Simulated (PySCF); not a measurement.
Species: GeH5P.
SMILES with atom numbers: `[PH2:1][GeH3:2]` (hydrogens: H3, H4 on P1; H5, H6, H7 on Ge2)

The closed-shell ground state was solved at several levels (PySCF, density fitting, gas phase). Isolated species at its PBE0-D3(BJ)/def2-SVP geometry, gas phase. Relativistic effects, spin–orbit coupling among them, are left out although an element past zinc is present.

```csv
level,basis functions,HOMO (eV),LUMO (eV),gap (eV),dipole (D)
PBE0/def2-SVPD,102,-7.55,-0.17,7.38,0.69
PBE0/pcSseg-1,90,-7.60,0.21,7.81,0.93
```

Question: What might B97-2/pcSseg-2 (176 basis functions) give for the same quantities?

Answer: HOMO -7.34 eV, LUMO -0.13 eV, gap 7.21 eV, dipole 0.72 D.

Question: Over all these levels, which gives the widest orbital gap and which the narrowest?

Answer: PBE0/pcSseg-1 (global hybrid, 25 % exact exchange) has the widest, 7.81 eV, and B97-2/pcSseg-2 (global hybrid, 21 % exact exchange) the narrowest, 7.21 eV. Functional and basis both differ between the two, so the spread mixes both effects.

Question: How far do the dipole and the HOMO energy spread over the levels?

Answer: The dipole runs from 0.69 to 0.93 D (mean 0.78 D) and the HOMO from -7.60 to -7.34 eV.

Wall times with 7 atoms in the input: TDDFT PBE0/def2-SVPD, 4.6 s on one thread of Arm Neoverse V1; PBE0/pcSseg-1 NMR shielding, 5.8 s on one thread of Arm Neoverse V2; B97-2/pcSseg-2 NMR shielding, 7.5 s on one thread of Arm Neoverse V2. The times give a sense of scale, and aren't a controlled comparison. The hosts were shared with other jobs, which can slow a run.
